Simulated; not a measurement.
Consider the ligand exchange at a Ge–C bond: `O=[C](O)[GeH3]` + HI → `[GeH3][I]` + `O=CO`.

Gas-phase electronic energies from the program, PBE0-D4/def2-TZVP geometries. CCSD(T)/CBS adds triple-zeta CCSD(T) − MP2 to the extrapolated MP2 energy (def2 sets, frozen cores). This one scheme is used for every species. Functionals use def2-TZVPP. def2 core potentials past Kr. For Ge, I outer-core shells are correlated without core-valence functions, which leaves a few kJ/mol of doubt a bond. Scalar relativity is left out up to krypton. One conformer a species, not always the lowest.

| species | revPBE-D4 energy (Eh) |
| --- | --- |
| `O=[C](O)[GeH3]` | -2267.84435 |
| HI | -298.35063 |
| `[GeH3][I]` | -2376.43045 |
| `O=CO` | -189.80136 |

Q: Work out ΔE.

A: ΔE = (-2376.43045) + (-189.80136) − (-2267.84435) − (-298.35063) = -0.03683 Eh = -1.00 eV. CCSD(T)/CBS gives -1.07 eV.

Q: What do rigid-rotor, harmonic-oscillator terms from PBE0-D4/def2-TZVP frequencies (298.15 K, 1 bar) make of the CCSD(T)/CBS value? (Best estimate.)

A: Computed: ΔZPE = +0.15 eV, ΔH = -0.95 eV, ΔS = -5 J/(mol·K), ΔG = -0.94 eV. Modes under 50 cm⁻¹ make the entropy rough.

Largest T1 diagnostic among the species: 0.016.

From BLYP to BHLYP (50 % exact exchange), in def2-TZVPP and without D4, ΔE moves by −0.14 eV. In def2-TZVPP, CCSD(T) changes the Hartree–Fock value by +0.26 eV (the triples alone add +0.03 eV) and MP2 changes it by +0.17 eV.

Wall-clock times of runs on species here (2 to 8 atoms): revPBE-D4/def2-TZVPP single point (4 runs), 0.3 to 2.2 s each; PBE0-D4/def2-TZVP vibrational analysis (4 runs), 3.6 s to 2.2 min each. They ran on 2 to 4 threads of various AMD EPYC, Arm Neoverse and Intel Xeon processors (where recorded). Some hosts were shared with other jobs. The program was a development build.
